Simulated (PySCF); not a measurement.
Method used: delta-SCF UKS SCAN, pcX-2 on the ionised atom, pcseg-1 elsewhere, spin-free X2C in PySCF 2.14.0. Geometries: PBE0-D3(BJ)/def2-SVP; isolated species, one conformer each. Values against the vacuum level.

**Question.** Order these sites by rising C 1s binding energy.
A. C1 in `[CH2:1]=[CH:2][N:3]1[BH:4][NH:5][BH:6][NH:7][BH:8]1`
B. C3 in `[SiH3:1][n:2]1[cH:3][n:4][cH:5][c:6]1[Cl:7]`
C. C3 in `[CH3:1]/[N:2]=[CH:3]\[CH2:4][AsH2:5]`
D. C1 in `[CH3:1][C:2]#[N+:3][BH2-:4][PH2:5]`

**Answer.** A (289.59 eV), C (291.48 eV), B (291.85 eV), D (293.25 eV).

The highest is bonded to C and 3 H, the lowest to C (double bond) and 2 H; the range is 3.66 eV.

**Question.** Rank by computed N 1s binding energy, lowest first.
A. Nitrogen in `C/N=C\C[AsH2]`
B. N2 in `[SiH3:1][n:2]1[cH:3][n:4][cH:5][c:6]1[Cl:7]`
C. Nitrogen in `BOBN[SiH3]`

**Answer.** A (404.10 eV), C (404.84 eV), B (406.21 eV).

The highest is bonded to 2 C (aromatic in the SMILES) and Si, the lowest to C (double bond) and C; the range is 2.11 eV.

**Question.** Rank by computed B 1s binding energy, lowest first.
A. B4 in `[CH2:1]=[CH:2][N:3]1[BH:4][NH:5][BH:6][NH:7][BH:8]1`
B. B3 in `[BH2:1][O:2][BH:3][NH:4][SiH3:5]`
C. Boron in `C(C)#[N+][BH2-]P`

**Answer.** C (194.29 eV), A (195.63 eV), B (196.90 eV).

The highest is bonded to O, N and H, the lowest to N, 2 H and P; the range is 2.61 eV.

1 of these hole states is spin-contaminated (⟨S²⟩ 0.90, against 0.75; counted from 0.85) and less certain.

Timing: 5 timed runs behind this (inputs of 12 to 16 atoms) needed 25 to 78 s of wall time each (median 57 s), on one thread of Arm Neoverse V1 or Arm Neoverse V2 (where recorded). Some hosts were shared, so the times are rough.
